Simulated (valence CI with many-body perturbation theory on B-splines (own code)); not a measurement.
## Which ion has this spectrum?

A relativistic CI+MBPT calculation for an atom or ion with 32 electrons gives these levels (× 10³ cm⁻¹):

```
J  Parity       E     g
0    even    0.00      
1    even  7642.4  1.49
2    even  7697.5  1.15
2     odd  9339.1  1.49
1     odd  9534.9  1.12
2     odd   10020  0.75
1     odd   10305  0.84
2     odd   11542  1.28
3     odd   11563  1.10
1    even   11735  0.47
2    even   11797  1.10
3    even   13220  1.32
2    even   13337  1.04
3    even   14030  0.81
```

The energies are calculated, and their last digits are not significant.

Problem. Which is it?
A. Mc83+
B. Cn80+
C. Fl82+
D. Nh81+

Solution. B. Cn80+, ground level (4s^2 4p1/2^2) J=0.

Timing: the run behind this took 2.4 min (wall time) on one thread of Arm Neoverse V2. The host was shared with other jobs.
